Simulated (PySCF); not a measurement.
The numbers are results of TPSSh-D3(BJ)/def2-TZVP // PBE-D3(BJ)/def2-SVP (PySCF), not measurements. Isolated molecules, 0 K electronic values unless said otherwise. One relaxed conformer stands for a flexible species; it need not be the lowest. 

Reference species: [Cd(NH2)(Cl)] (neutral, multiplicity 1).

The charge on the central atom (Mulliken) comes out as 0.75 e. The mean distance from the central atom to its bonded neighbours comes out as 2.164 Å and the coordination number is 2.

Changed species: [Cd(NH2)(OCH3)] (Y = OCH3; the reference has Y = Cl).

Q: Predict the effect on the charge on the central atom (Mulliken), mean distance from the central atom to its bonded neighbours and coordination number.

A: the charge on the central atom (Mulliken) rises by 0.02 e, to 0.77 e; the mean distance from the central atom to its bonded neighbours falls by 0.159 Å, to 2.005 Å; the coordination number stays essentially unchanged.
